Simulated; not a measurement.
Excited configurations of the neptunium ion Np3+: one electron is placed in a higher orbital outside [Rn] 5f3. The ground configuration is [Rn] 5f4. Method: Dirac Kohn-Sham, LDA (Slater exchange, Perdew-Wang correlation), spin-unpolarised, spherical densities, finite nucleus; open shells fill j = l - 1/2 first; Fermi nuclear charge, rms radius 5.7436 fm; computed with a radial shooting solver on a logarithmic mesh with Libxc functionals. Excitation = E - E(ground); binding = E(ion) - E, where the ion is the core of charge +4; n* = 4/sqrt(2 binding) in atomic units, and the quantum defect is n - n*.

| outer orbital | excitation (eV) | binding (eV) | n* | quantum defect | <r> (bohr) |
|---|---|---|---|---|---|
| 6d3/2 | 5.357 | 29.210 | 2.730 | 3.270 | 2.388 |
| 6f5/2 | 20.922 | 13.645 | 3.994 | 2.006 | 4.521 |
| 7s1/2 | 6.875 | 27.693 | 2.804 | 4.196 | 3.126 |
| 7p1/2 | 11.827 | 22.741 | 3.094 | 3.906 | 3.549 |
| 7d3/2 | 19.978 | 14.589 | 3.863 | 3.137 | 5.094 |

The Delta-SCF ionisation energy is 34.567 eV (NIST Atomic Spectra Database: 33.8 eV, semi-empirical). Self-interaction in the functional shifts the binding energies and quantum defects, so they are the method's values and not measured ones. Spin polarisation and multiplet splitting are left out, so open shells lie too high by an amount that depends on their filling.

Beside tabulated values, note that spin-unpolarised runs miss the spin-polarisation part of the exchange energy of open shells.

Time and hardware: 7 timed runs behind this took 0.25 to 0.27 s of wall time each (median 0.26 s), on one thread (processor not recorded).
